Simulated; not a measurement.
Reactions of `[CH3][GeH2][GeH3]`.

Computed with an electronic-structure code on PBE0-D4/def2-TZVP structures; ΔE is electronic, products minus reactants. CCSD(T)/CBS adds triple-zeta CCSD(T) − MP2 to the extrapolated MP2 energy (def2 sets, frozen cores). This one scheme is used for every species. Functionals use def2-TZVPP. For Br, Ge outer-core shells are correlated without core-valence functions, which leaves a few kJ/mol of doubt a bond. Scalar relativity is left out up to krypton. Each species was taken in one conformer, which may not be the lowest.

```json
{"reaction": "`[CH3][GeH2][GeH3]` + `CBS` → `CB[S][GeH3]` + `[CH3][GeH3]`", "ωB97X-V (eV)": "-0.11", "B2PLYP (eV)": "-0.10"}
{"reaction": "`[CH3][GeH2][GeH3]` → `[CH3][GeH3]` + `[GeH2]`", "ωB97X-V (eV)": "2.11", "B2PLYP (eV)": "1.98"}
{"reaction": "`[CH3][GeH2][GeH3]` + HCl → `[CH3][GeH2][Cl]` + GeH₄", "ωB97X-V (eV)": "-0.57", "B2PLYP (eV)": "-0.56"}
{"reaction": "`[CH3][GeH2][GeH3]` + `BO` → `B[O][GeH2][CH3]` + GeH₄", "ωB97X-V (eV)": "-0.05", "B2PLYP (eV)": "-0.04"}
{"reaction": "`[CH3][GeH2][GeH3]` + H₂O → `[OH][GeH2][GeH3]` + CH₄", "ωB97X-V (eV)": "-0.40", "B2PLYP (eV)": "-0.43"}
{"reaction": "`[CH3][GeH2][GeH3]` + HBr → `[CH3][GeH2][Br]` + GeH₄", "ωB97X-V (eV)": "-0.65", "B2PLYP (eV)": "-0.64"}
{"reaction": "`[CH3][GeH2][GeH3]` + `CC(C)(C)S` → `CSC(C)(C)C` + `[GeH3][GeH3]`", "ωB97X-V (eV)": "0.34", "B2PLYP (eV)": "0.38"}
{"reaction": "`[CH3][GeH2][GeH3]` + `CO[SiH](O)F` → `CO[SiH](F)[O][GeH3]` + `[CH3][GeH3]`", "ωB97X-V (eV)": "-0.14", "B2PLYP (eV)": "-0.12"}
{"reaction": "`[CH3][GeH2][GeH3]` + `[SiH3][GeH3]` → `[SiH3][GeH2][GeH2][GeH3]` + CH₄", "ωB97X-V (eV)": "-0.61", "B2PLYP (eV)": "-0.63"}
{"reaction": "`[CH3][GeH2][GeH3]` + `[SiH3][GeH2][SiH3]` → `[SiH3][GeH2][SiH2][GeH2][GeH3]` + CH₄", "ωB97X-V (eV)": "-0.51", "B2PLYP (eV)": "-0.46"}
```

Q: Give the CCSD(T)/CBS values in the same order. (An estimate is asked.)

A: The calculation gave: -0.10, 2.09, -0.49, 0.01, -0.31, -0.59, 0.38, -0.08, -0.66, -0.55 eV.

Largest T1 diagnostic: 0.014, for `BO`.

Wall-clock times of runs on species here (2 to 18 atoms): PBE0-D4/def2-TZVPP single point (24 runs), 0.2 to 8 s each on 2 to 4 threads, plus one NVIDIA H100 GPU for 4 of the runs; PBE0-D4/def2-TZVP vibrational analysis (20 runs), 0.8 s to 5.1 min each on 2 to 4 threads, plus one NVIDIA H100 GPU for 2 of the runs. They ran on various AMD EPYC, Arm Neoverse and Intel Xeon processors (where recorded). Some hosts and some GPUs were shared with other jobs. The program was a development build.
